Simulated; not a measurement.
**Question.** Name a neutral molecule of C, O, Si and H with LUMO energy (PBE0/def2-TZVPP) between -0.40 and -0.10 eV and LUMO energy (ωB97M-V/def2-TZVPP) between 1.60 and 1.90 eV (PBE0-D4/def2-TZVP geometry).

**Answer.** `C#C[SiH](C)OC` (-0.12 eV, 1.86 eV); `C=C[SiH](C)O` (-0.39 eV, 1.66 eV); `C#C[SiH](OC)OC` (-0.19 eV, 1.82 eV). Other molecules can fit too; these were computed, each in one conformer that needn't be the lowest.

Wall-clock times of runs on species here: PBE0-D4/def2-TZVP vibrational analysis (2 runs), 2.1 to 5.1 min each. They ran on 3 to 4 threads (processor not recorded), plus one NVIDIA H100 GPU for one of the runs. Some shared GPUs; development build.
